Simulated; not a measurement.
PBE against PBE0 for [ZrCl3(OH)]+, multiplicity 2. Each level is taken at its own relaxed geometries (where no basis is named, def2-TZVP with def2 ECPs; DFT functionals carry a dispersion term only where D3 is named).

The structure compared is the lowest at PBE0 among those that both levels reach and that pass the checks made (modes over 15 cm⁻¹, clear bonding, no singlet with degenerate open orbitals and, where defined, T1 under 0.022 for singlets or 0.03 for open shells and <S²> within 0.1 of the pure value). Its geometry at PBE0:

```xyz
6

Zr     0.1284    -0.2694    -0.1571
Cl     2.1558     1.0574    -0.2928
Cl     1.5010    -0.4912     1.8319
Cl    -0.0378    -2.0837    -1.5301
O     -1.4402     0.6851     0.0555
H     -2.3071     1.1019     0.0925
```
Charge +1, spin multiplicity 2.

```json
[
 {"quantity": "shortest Cl–Zr bond (Å)", "PBE": "2.298", "PBE0": "2.281", "PBE − PBE0": "+0.016"},
 {"quantity": "longest Cl–Zr bond (Å)", "PBE": "2.435", "PBE0": "2.427", "PBE − PBE0": "+0.008"},
 {"quantity": "mean O–H bond (Å)", "PBE": "0.973", "PBE0": "0.963", "PBE − PBE0": "+0.010"},
 {"quantity": "mean O–Zr bond (Å)", "PBE": "1.866", "PBE0": "1.848", "PBE − PBE0": "+0.018"},
 {"quantity": "highest mode (cm⁻¹)", "PBE": "3725", "PBE0": "3867", "PBE − PBE0": "-142"},
 {"quantity": "harmonic zero-point energy (kcal/mol)", "PBE": "9.74", "PBE0": "10.24", "PBE − PBE0": "-0.50"}
]
```

The ab initio and DFT runs are unrestricted. Only some starts were tried; other isomers or loose complexes may lie lower. Modes are matched by rank, not by symmetry. 

PBE0 is itself an approximate functional, so these are differences between two approximations. Differences are taken before rounding.
Like structures have the same bonds, angles within 12° and torsions within 30°; open shells and d-metal species must also agree within 0.045 Å and 12 % in the top mode, and such a diatomic may not be both longer by over 0.015 Å and stiffer by over 3 % at one level, to screen out the grossest mismatches of electronic state.
Spin–orbit coupling is left out, which matters for heavy atoms. The multiplicity was held at 2; other spin states were not compared, and one may lie lower.
Bonds are judged by distance (1.2 times the sum of covalent radii, 1.32 for bridging hydrogen, 1.5 where pieces are held stiffly; atoms across a flat four-ring of two O, N, S or halogen bridges, and doubly bridged s-block atoms, are not joined).
